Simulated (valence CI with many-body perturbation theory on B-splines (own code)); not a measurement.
## Forbidden lines of Ts68+

Computed by relativistic CI+MBPT: three valence electrons over a frozen Dirac-Fock core [Kr] 4d10, radial functions for each j: 8 s, 8 p, 9 d, 9 f, 6 g, 3 h, 2 i, with the one-electron correlation potential Σ1, the two-electron term Σ2, the three-electron term Σ3, Breit, model QED; selected CI, second order for the rest, scaled by the run's own slope (own B-spline code, finite nucleus).

No measured spectrum was set against this ion. As an estimate, large intervals hold to a few tenths of a per cent, small ones and those within an open d or f shell to about a per cent. Core correlation moves these levels by up to 14000 cm⁻¹, and in measured spectra 5 to 20 % of such shifts remained as error; rates that hang on mixing are uncertain with them. Only levels of the ground parity were solved; by the run's estimate the other parity begins above the list, which can be wrong where configurations are misplaced. The start configuration was taken from a lighter ion of the sequence.

Lines 51 to 100 of 120 in falling wavelength, among levels below 208.37 eV, chosen from the decays that carry over 1 % of a level's rate. Wavelengths and rates use the calculated energies. Electric multipoles are in the length gauge, E1 and E2 with the static RPA response of the core. S is in atomic units (e²a₀⁴ for E2 and M2, e²a₀⁶ for E3), for M1 in squared Bohr magnetons. Weak lines are less certain than strong ones. Lines between different terms over intervals too small for the method are left out, as are lines whose strength nearly cancels. The highest levels of a list are the least certain.

Levels are named by their leading jj configuration (3d3/2^4 stands for four electrons in 3d with j = 3/2), which in mixed levels can hold well under half, so a name can repeat and another be missing. Letters in brackets count levels of one name in rising energy.

```
λ vac (nm)                       Upper                       Lower  Type   A (s⁻¹)  S (a.u.)
     22.19   (4f5/2 4f7/2^2) J=7/2 [a]   (4f5/2^2 4f7/2) J=7/2 [a]    M1  6.05e+05  1.96e+00
     22.18      (4f5/2 4f7/2^2) J=15/2      (4f5/2^2 4f7/2) J=13/2    M1  8.38e+05  5.43e+00
     22.13  (4f5/2 4f7/2^2) J=11/2 [a]      (4f5/2^2 4f7/2) J=13/2    M1  1.06e+05  5.11e-01
     22.04   (4f5/2 4f7/2^2) J=7/2 [a]   (4f5/2^2 4f7/2) J=5/2 [a]    M1  1.80e+06  5.71e+00
     21.81   (4f5/2 4f7/2^2) J=7/2 [b]   (4f5/2^2 4f7/2) J=9/2 [b]    M1  3.00e+04  9.24e-02
     21.71            (4f7/2^3) J=11/2   (4f5/2 4f7/2^2) J=9/2 [b]    M1  1.23e+06  5.59e+00
     21.59   (4f5/2 4f7/2^2) J=3/2 [a]   (4f5/2^2 4f7/2) J=3/2 [a]    M1  2.15e+06  3.21e+00
     21.42   (4f5/2 4f7/2^2) J=3/2 [a]   (4f5/2^2 4f7/2) J=5/2 [a]    M1  3.04e+05  4.43e-01
     21.36             (4f7/2^3) J=3/2   (4f5/2 4f7/2^2) J=5/2 [a]    M1  1.19e+06  1.72e+00
     21.35  (4f5/2 4f7/2^2) J=13/2 [a]  (4f5/2^2 4f7/2) J=11/2 [a]    M1  3.17e+06  1.60e+01
     21.27             (4f7/2^3) J=9/2   (4f5/2 4f7/2^2) J=7/2 [a]    M1  1.49e+06  5.32e+00
     21.18   (4f5/2 4f7/2^2) J=3/2 [b]   (4f5/2^2 4f7/2) J=3/2 [b]    M1  6.60e+05  9.30e-01
     21.15   (4f5/2 4f7/2^2) J=3/2 [b]       (4f5/2^2 4f7/2) J=1/2    M1  1.39e+06  1.96e+00
     21.12   (4f5/2 4f7/2^2) J=3/2 [b]   (4f5/2^2 4f7/2) J=5/2 [b]    M1  4.14e+05  5.78e-01
     21.10   (4f5/2 4f7/2^2) J=9/2 [a]   (4f5/2^2 4f7/2) J=9/2 [a]    M1  1.90e+06  6.62e+00
     21.08             (4f7/2^3) J=9/2  (4f5/2 4f7/2^2) J=11/2 [a]    M1  4.08e+05  1.42e+00
     20.83   (4f5/2^2 4f7/2) J=9/2 [a]             (4f5/2^3) J=9/2    M1  1.29e+06  4.34e+00
     20.68  (4f5/2 4f7/2^2) J=13/2 [b]      (4f5/2^2 4f7/2) J=15/2    M1  1.24e+05  5.70e-01
     20.56   (4f5/2 4f7/2^2) J=5/2 [b]   (4f5/2^2 4f7/2) J=3/2 [b]    M1  6.25e+05  1.21e+00
     20.56  (4f5/2 4f7/2^2) J=11/2 [a]   (4f5/2^2 4f7/2) J=9/2 [a]    M1  1.04e+06  4.03e+00
     20.53             (4f7/2^3) J=9/2   (4f5/2 4f7/2^2) J=9/2 [a]    M1  1.44e+06  4.62e+00
     20.51   (4f5/2 4f7/2^2) J=5/2 [b]   (4f5/2^2 4f7/2) J=5/2 [b]    M1  1.37e+06  2.64e+00
     20.41   (4f5/2 4f7/2^2) J=9/2 [b]   (4f5/2^2 4f7/2) J=7/2 [a]    M1  2.29e+05  7.22e-01
     20.40   (4f5/2 4f7/2^2) J=5/2 [a]   (4f5/2^2 4f7/2) J=3/2 [a]    M1  5.57e+05  1.05e+00
     20.38   (4f5/2 4f7/2^2) J=5/2 [a]   (4f5/2^2 4f7/2) J=7/2 [a]    M1  4.58e+05  8.62e-01
     20.38   (4f5/2 4f7/2^2) J=7/2 [a]   (4f5/2^2 4f7/2) J=9/2 [a]    M1  5.28e+04  1.33e-01
     20.35            (4f7/2^3) J=15/2  (4f5/2 4f7/2^2) J=13/2 [a]    M1  2.44e+06  1.22e+01
     20.30      (4f5/2 4f7/2^2) J=17/2      (4f5/2^2 4f7/2) J=15/2    M1  8.42e+05  4.70e+00
     20.25   (4f5/2 4f7/2^2) J=5/2 [a]   (4f5/2^2 4f7/2) J=5/2 [a]    M1  1.97e+05  3.64e-01
     20.20             (4f7/2^3) J=3/2   (4f5/2 4f7/2^2) J=3/2 [a]    M1  1.91e+06  2.33e+00
     20.18   (4f5/2 4f7/2^2) J=9/2 [c]   (4f5/2^2 4f7/2) J=9/2 [b]    M1  3.87e+05  1.18e+00
     20.15   (4f5/2^2 4f7/2) J=5/2 [b]             (4f5/2^3) J=3/2    M1  5.49e+05  9.99e-01
     20.12       (4f5/2^2 4f7/2) J=1/2             (4f5/2^3) J=3/2    M1  9.89e+05  5.97e-01
     20.09   (4f5/2^2 4f7/2) J=3/2 [b]             (4f5/2^3) J=3/2    M1  1.34e+04  1.61e-02
     20.02   (4f5/2 4f7/2^2) J=5/2 [c]   (4f5/2^2 4f7/2) J=7/2 [c]    M1  1.12e+06  2.00e+00
     19.94   (4f5/2 4f7/2^2) J=7/2 [b]   (4f5/2^2 4f7/2) J=5/2 [b]    M1  1.40e+06  3.30e+00
     19.84            (4f7/2^3) J=11/2  (4f5/2 4f7/2^2) J=11/2 [a]    M1  5.78e+05  2.01e+00
     19.67   (4f5/2 4f7/2^2) J=5/2 [b]   (4f5/2^2 4f7/2) J=7/2 [b]    M1  5.57e+05  9.43e-01
     19.52       (4f5/2 4f7/2^2) J=1/2   (4f5/2^2 4f7/2) J=3/2 [a]    M1  1.02e+05  5.60e-02
     19.43      (4f5/2^2 4f7/2) J=13/2             (4f5/2^3) J=9/2    E2  1.74e+02  6.02e-04
     19.36            (4f7/2^3) J=11/2   (4f5/2 4f7/2^2) J=9/2 [a]    M1  6.52e+05  2.10e+00
     19.35   (4f5/2 4f7/2^2) J=9/2 [a]  (4f5/2^2 4f7/2) J=11/2 [a]    M1  2.76e+05  7.41e-01
     19.25  (4f5/2 4f7/2^2) J=11/2 [b]      (4f5/2^2 4f7/2) J=13/2    M1  1.34e+05  4.26e-01
     19.23   (4f5/2^2 4f7/2) J=7/2 [a]             (4f5/2^3) J=9/2    M1  3.18e+05  6.69e-01
     19.16  (4f5/2 4f7/2^2) J=13/2 [b]      (4f5/2^2 4f7/2) J=13/2    M1  3.86e+05  1.41e+00
     19.15   (4f5/2 4f7/2^2) J=7/2 [b]   (4f5/2^2 4f7/2) J=7/2 [b]    M1  2.00e+05  4.17e-01
     18.89  (4f5/2 4f7/2^2) J=11/2 [a]  (4f5/2^2 4f7/2) J=11/2 [a]    M1  3.60e+05  1.08e+00
     18.82   (4f5/2 4f7/2^2) J=7/2 [c]   (4f5/2^2 4f7/2) J=9/2 [b]    M1  7.26e+05  1.43e+00
     18.66   (4f5/2 4f7/2^2) J=9/2 [c]  (4f5/2^2 4f7/2) J=11/2 [b]    M1  4.70e+05  1.13e+00
     18.45   (4f5/2 4f7/2^2) J=3/2 [b]   (4f5/2^2 4f7/2) J=5/2 [a]    M1  4.47e+05  4.17e-01
```

The run behind this took 1.8 min of wall time on one thread of Intel Xeon at 2.3 GHz. The host was shared with other jobs.
